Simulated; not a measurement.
The structure below was handed to an optimiser as a first guess. F3Na3, start arrangement: octahedron, atoms in the order Na-F-Na-F-Na-F.

```xyz
6

Na     0.0000     0.0000     1.6279
F      1.6213     0.0000     0.0000
Na     0.0000     1.6213     0.0000
F     -1.6213     0.0000     0.0000
Na     0.0000    -1.6213     0.0000
F      0.0000     0.0000    -1.6279
```
Charge 0, spin multiplicity 1.

Task: Describe the outcome of relaxing it with B3LYP (VWN5)-D3(BJ)/def2-TZVP, restricted.

Result: After 9 energy evaluations the energy has fallen by 4.60 eV and the network of the start is kept, and the end is three-dimensional, 8 bonds (1 F with 2 neighbours, 2 F with 3 neighbours, 1 Na with 2 neighbours, 2 Na with 3 neighbours). The end point (C2v): minimum.

Final geometry:
```xyz
6

Na     0.0000     0.0000     2.2241
F      1.3680     0.0000     0.6748
Na     0.0000     1.2685    -0.6462
F     -1.3680     0.0000     0.6748
Na     0.0000    -1.2685    -0.6462
F      0.0000     0.0000    -2.2813
```

Another start of this set ends 0.48 eV lower at this level (a planar six-membered ring, D3h, with 6 Na-F bonds; the distance rule also picks up its 3 Na-Na contacts, which are not chemical bonds). Bonds are judged by distance (1.2 times the sum of covalent radii, 1.32 for bridging hydrogen, 1.5 where pieces are held stiffly; atoms across a flat four-ring of two O, N, S or halogen bridges, and doubly bridged s-block atoms, are not joined).
